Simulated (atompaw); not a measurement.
Scattering properties, PAW (atompaw) potential for Cu

```json
{
 "Element": "copper",
 "Generator": "atompaw 4.2.0.5",
 "Type": "PAW",
 "Functional": "PBE",
 "Relativity": "scalar-relativistic",
 "Frozen core": "[Ar]",
 "Valence charge": "11",
 "Reference configuration": "3d10 4s0 4p1",
 "Partial waves": "4s (bound, empty): rc 3.00 bohr; 4s channel at 1.7 Ry: rc 2.40 bohr; 4p (bound): rc 3.00 bohr; 4p channel at 0.25 Ry: rc 3.00 bohr; 3d (bound): rc 1.50 bohr; 3d channel at 4.05 Ry: rc 1.50 bohr",
 "Local potential": "bessel scheme, radius 2.00 bohr",
 "Core correction": "smooth core density matched at 1.95 bohr",
 "Augmentation charge": "sinc compensation charge, radius 2.85 bohr; PAW radius 3.00 bohr; waves and projectors: custom rrkj gramschmidtortho"
}
```

The phase is arctan(r·u′/u) with u = r·R(r), unwrapped; energies in Ry, scanned from -3 to 5 Ry. A pole is an energy at which the radial function vanishes at the test radius. The pseudo phase is shifted by a multiple of π to meet the all-electron one at the reference energy, and phase errors are pseudo minus all-electron; the curves can meet again beyond the range given. Levels narrower than the energy grid can be missing from the lists of poles.

```tsv
channel	radius (bohr)	reference energy (Ry)	poles, all-electron	poles, pseudo	unbroken range about the reference energy with phases within 0.05 rad	phase error 1 Ry above the reference energy (rad)
s	3.02	-0.45	0.37	0.37, 4.97	below 4.9	-0.000
p	3.02	-0.13	1.22	1.22	below 2.8	-0.000
d	3.02	-0.53	-0.48, 2.81	-0.48, 2.83	below 0.8	+0.017
```

Phases in the s channel:

| E (Ry) | all-electron | pseudo |
| --- | --- | --- |
| -3.00 | 1.354 | 1.353 |
| -2.52 | 1.326 | 1.325 |
| -2.04 | 1.283 | 1.282 |
| -1.56 | 1.205 | 1.204 |
| -1.08 | 1.006 | 1.006 |
| -0.60 | -0.074 | -0.074 |
| -0.12 | -1.331 | -1.332 |
| 0.36 | -1.568 | -1.569 |
| 0.84 | -1.679 | -1.679 |
| 1.32 | -1.776 | -1.776 |
| 1.80 | -1.916 | -1.916 |
| 2.28 | -2.249 | -2.253 |
| 2.76 | -3.394 | -3.440 |
| 3.24 | -4.239 | -4.272 |
| 3.72 | -4.473 | -4.501 |
| 4.20 | -4.575 | -4.605 |
| 4.68 | -4.634 | -4.674 |

The atompaw run behind this took 3.8 s (wall time) on one thread (processor not recorded).
